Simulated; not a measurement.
Reaction (substitution at a C–Se bond): `C[Se]BCl` + `N=C=CO` → `COC=C=N` + `ClB[SeH]`

Gas-phase electronic energies from the program, PBE0-D4/def2-TZVP geometries. CCSD(T)/CBS adds triple-zeta CCSD(T) − MP2 to the extrapolated MP2 energy (def2 sets, frozen cores). Functionals use def2-TZVPP. B3LYP here is the variant with VWN-RPA as its local correlation; programs differ in this. HSE06 is defined as in plane-wave codes. For Se outer-core shells are correlated without core-valence functions, which leaves a few kJ/mol of doubt a bond. Scalar relativity is left out up to krypton. One conformer a species, not always the lowest.

```csv
level,ΔE (kJ/mol),difference from CCSD(T)/CBS
LDA (SPW92),37.8,-5.0
PBE0-D4,41.7,-1.1
r2SCAN0-D4,39.8,-3.0
HSE06-D4,41.9,-0.9
PBE-QIDH,42.1,-0.7
r2SCAN,40.6,-2.2
B3LYP,35.2,-7.6
r2SCANh,40.2,-2.6
MP2/def2-SVP,26.2,-16.6
CCSD(T)/def2-SVP,19.1,-23.7
CCSD/def2-TZVPP,37.8,-5.0
CCSD(T)/def2-TZVPP,40.3,-2.5
SCS-MP2/def2-QZVPP,42.6,-0.2
HF/CBS(def2),23.6,-19.2
MP2/CBS(def2),48.8,6.0
CCSD/CBS(def2),40.3,-2.5
CCSD(T)/CBS,42.8,0
```

Largest T1 diagnostic among the species: 0.014.

From BLYP to BHLYP (50 % exact exchange), in def2-TZVPP and without D4, ΔE moves by −5.0 kJ/mol. Leaving LDA and LC-ωPBE aside and taking each functional with its dispersion term where it has one, the values, not all of them listed here, spread over 12.0 kJ/mol, from CAM-B3LYP-D4 to revPBE-D4. LDA lies −4.9 kJ/mol from PBE without D4. At CCSD(T), def2-SVP lies −23.7 kJ/mol from the extrapolated value and def2-TZVPP −2.5 kJ/mol.

CCSD(T)/CBS has its own doubt, a few kJ/mol and more with outer-core shells, so smaller differences from it don't rank the levels.

Wall-clock times of runs on species here (5 to 10 atoms): revPBE-D4/def2-TZVPP single point (4 runs), 1 to 2.4 s each; CAM-B3LYP-D4/def2-TZVPP single point (4 runs), 1.5 to 4 s each; r2SCAN0-D4/def2-TZVPP single point (4 runs), 1.8 to 7 s each; PBE0-D4/def2-TZVP vibrational analysis (4 runs), 66 to 94 s each. They ran on 2 to 4 threads of various AMD EPYC and Arm Neoverse processors (where recorded). Some hosts were shared, so the times are rough. The program was a development build.
